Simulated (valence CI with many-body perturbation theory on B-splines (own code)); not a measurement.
# Which ion has this spectrum?

A relativistic CI+MBPT calculation for an atom or ion with 41 electrons gives these levels (eV):

```csv
J,Parity,E,g
5/2,even,0.00,1.20
5/2,even,193.41,1.30
7/2,even,201.51,1.17
11/2,even,202.88,1.08
3/2,even,203.15,1.09
9/2,even,207.15,1.12
5/2,even,210.36,1.11
7/2,even,213.14,1.04
1/2,even,214.70,1.65
3/2,even,228.23,0.81
5/2,even,393.89,1.35
7/2,even,400.95,1.20
11/2,even,401.52,1.09
9/2,even,402.82,1.14
```

The energies are calculated, and their last digits are not significant.

(1) Which is it?
A. Og77+
B. Ts76+
C. Mc74+
D. Lv75+

Results:

(1) A. Og77+, ground level (4d3/2^4 4d5/2) J=5/2.

Cost: the calculation behind this needed 2.2 min of wall time on one thread of Intel Xeon at 2.3 GHz. The host was shared with other jobs.
